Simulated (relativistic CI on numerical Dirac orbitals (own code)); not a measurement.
## Radial parameters of Lv⁵⁶⁺

Calculated at this level of theory: Dirac-Coulomb-Breit CI, separate exchange-only KLI orbitals for each configuration, model QED (radiative potential, 1s self-energy scaled to tabulated hydrogen-like ionisation energies up to Z = 110 and extrapolated), unscaled Slater integrals (own radial code, finite nucleus).

Slater integrals F^k, G^k are unscaled and averaged over j, outside the closed core [Kr]; ζ comes from projecting the Hamiltonian with its Breit term on Σ l·s of the shell.

- 4d10 4f13 5s: ζ(4f) = 106080, G^3(4f,5s) = 71923 cm⁻¹; <r>(4f) = 0.2275, <r^2>(4f) = 0.05892, <r>(5s) = 0.387, <r^2>(5s) = 0.1676 (bohr units).
- 4d10 4f12 5s2: F^2(4f,4f) = 468170, F^4(4f,4f) = 306630, F^6(4f,4f) = 224720, ζ(4f) = 107260 cm⁻¹; <r>(4f) = 0.2265, <r^2>(4f) = 0.0584 (bohr units).
- 4d10 4f13 5p: ζ(4f) = 106280, F^2(4f,5p) = 195030, G^2(4f,5p) = 57848, G^4(4f,5p) = 55406, ζ(5p) = 1.9554e+06 cm⁻¹; <r>(4f) = 0.2273, <r^2>(4f) = 0.05886, <r>(5p) = 0.4254, <r^2>(5p) = 0.204 (bohr units).

Averages of the first 10 configurations, taken without configuration mixing, which lowers the lowest level and can move excited configurations by several eV; other configurations of the list can lie among them:

```tsv
Configuration	Parity	States	Average energy above the lowest level (eV)
4d10 4f14	even	1	0.2
4d10 4f13 5s	odd	28	461.0
4d10 4f12 5s2	even	91	939.5
4d10 4f13 5p	even	84	826.2
4d10 4f12 5s 5p	odd	1092	1300.1
4d9 4f14 5s	even	20	1068.4
4d9 4f13 5s2	odd	140	1542.3
4d10 4f13 5d	odd	140	1167.6
4d10 4f12 5s 5d	even	1820	1645.9
4d10 4f12 5p2	even	1365	1671.1
```

The run behind this took 1.5 s (wall time) on one thread (processor not recorded).
